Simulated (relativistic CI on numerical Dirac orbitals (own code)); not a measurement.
Level scheme of No⁴⁴⁺

Method of calculation: Dirac-Coulomb-Breit CI, separate exchange-only KLI orbitals for each configuration, model QED (radiative potential, 1s self-energy scaled to tabulated hydrogen-like ionisation energies), unscaled Slater integrals (own radial code, finite nucleus).

CI space (outside the closed core [Ar] 3d10): 4s²4p⁶4d¹⁰4f¹², 4s²4p⁶4d⁹4f¹³, 4s²4p⁶4d¹⁰4f¹¹5s, 4s²4p⁶4d⁸4f¹⁴, 4s²4p⁶4d¹⁰4f¹⁰5s², 4s²4p⁶4d¹⁰4f¹¹5p, 4s²4p⁵4d¹⁰4f¹³, 4s²4p⁶4d¹⁰4f¹⁰5s5p, 4s²4p⁶4d⁹4f¹²5s, 4s²4p⁴4d¹⁰4f¹⁴, 4s4p⁶4d¹⁰4f¹³, 4s²4p⁶4d⁸4f¹³5s, 4s²4p⁶4d¹⁰4f¹¹5f, 4s²4p⁶4d¹⁰4f¹¹6p, 4p⁶4d¹⁰4f¹⁴, 4s4p⁶4d⁹4f¹⁴. Levels of other configurations are missing.

The lowest level is 4s²4p⁶4d¹⁰4f¹² ³H6, with 94 % of that term; Hund's rules for 4s²4p⁶4d¹⁰4f¹² give ³H with J = 6, in agreement.

```
No.   Configuration  Term  J  E (cm⁻¹)    %  Landé g     jj configuration (%)
  1  4s²4p⁶4d¹⁰4f¹²    ³H  6         0   94    1.149             4f7/2^6 (98)
  2  4s²4p⁶4d¹⁰4f¹²    ³F  4     14456   60    1.135            4f7/2^6 (100)
  3  4s²4p⁶4d¹⁰4f¹²    ¹D  2     70133   53    1.058             4f7/2^6 (98)
  4  4s²4p⁶4d¹⁰4f¹²    ³P  0    160106   60                      4f7/2^6 (97)
  5  4s²4p⁶4d¹⁰4f¹²    ³H  5    171943  100    1.026    4f5/2^5 4f7/2^7 (100)
  6  4s²4p⁶4d¹⁰4f¹²    ¹G  4    190223   37    1.030    4f5/2^5 4f7/2^7 (100)
  7  4s²4p⁶4d¹⁰4f¹²    ³F  3    195269  100    1.076    4f5/2^5 4f7/2^7 (100)
  8  4s²4p⁶4d¹⁰4f¹²    ³P  2    245039   58    1.146     4f5/2^5 4f7/2^7 (95)
  9  4s²4p⁶4d¹⁰4f¹²    ¹I  6    258850   94    1.003     4f5/2^5 4f7/2^7 (98)
 10  4s²4p⁶4d¹⁰4f¹²    ³P  1    279108  100    1.494    4f5/2^5 4f7/2^7 (100)
 11  4s²4p⁶4d¹⁰4f¹²    ³H  4    359660   70    0.862    4f5/2^4 4f7/2^8 (100)
 12  4s²4p⁶4d¹⁰4f¹²    ¹D  2    408728   45    0.941     4f5/2^4 4f7/2^8 (97)
 13  4s²4p⁶4d¹⁰4f¹²    ¹S  0    526820   60              4f5/2^4 4f7/2^8 (97)
 14     4f¹¹(4I°)5s   ⁵I°  8   2609614   80    1.216          4f7/2^5 5s (96)
 15     4f¹¹(4I°)5s   ³I°  7   2630410   56    1.110          4f7/2^5 5s (96)
 16     4f¹¹(2G°)5s   ³G°  5   2655646   46    1.236          4f7/2^5 5s (99)
 17     4f¹¹(4F°)5s   ³F°  4   2667166   25    1.046          4f7/2^5 5s (99)
 18     4f¹¹(2H°)5s   ³H°  6   2672270   50    1.210          4f7/2^5 5s (96)
 19     4f¹¹(2H°)5s   ¹H°  5   2685371   27    1.057          4f7/2^5 5s (95)
 20     4f¹¹(2P°)5s   ³P°  2   2686790   39    1.408          4f7/2^5 5s (98)
 21     4f¹¹(2D°)5s   ³D°  1   2692473   40    0.920          4f7/2^5 5s (99)
 22     4f¹¹(2D°)5s   ³D°  3   2736313   61    1.298          4f7/2^5 5s (94)
 23     4f¹¹(2D°)5s   ³D°  2   2743678   34    1.014          4f7/2^5 5s (94)
 24     4f¹¹(2F°)5s   ³F°  4   2762352   48    1.264          4f7/2^5 5s (92)
 25     4f¹¹(2F°)5s   ³F°  3   2771958   27    1.035          4f7/2^5 5s (92)
 26     4f¹¹(4I°)5s   ⁵I°  7   2783289   71    1.152  4f5/2^5 4f7/2^6 5s (98)
 27     4f¹¹(4I°)5s   ⁵I°  6   2791740   52    1.035  4f5/2^5 4f7/2^6 5s (98)
 28     4f¹¹(4F°)5s   ⁵F°  5   2824304   38    1.141  4f5/2^5 4f7/2^6 5s (98)
 29     4f¹¹(2H°)5s   ³H°  4   2825900   32    0.985  4f5/2^5 4f7/2^6 5s (98)
 30     4f¹¹(4G°)5s   ⁵G°  6   2833365   40    1.188  4f5/2^5 4f7/2^6 5s (97)
```

Energies count from the lowest computed level; ° marks odd parity. Percentages are summed over parent terms; the parents shown are those of the largest component, closed shells are left out there. Filled j subshells are mostly left out of the jj labels.

The mean weight of the leading LS term, summed over parents, in these 30 levels is 56 %, and that of the leading jj configuration (from the same eigenvectors) 97 %, so jj coupling describes them better and the LS labels are nominal.

At this charge energies of transitions that change n are usually good to better than 1 %, and those within a shell (Δn = 0) to a few per cent.

LS names give the leading component of a level, which can be under half, so a name can repeat, a term be missing and a line seem to break the LS rules.

Cost: the calculation behind this took 6.1 s of wall time on one thread (processor not recorded).
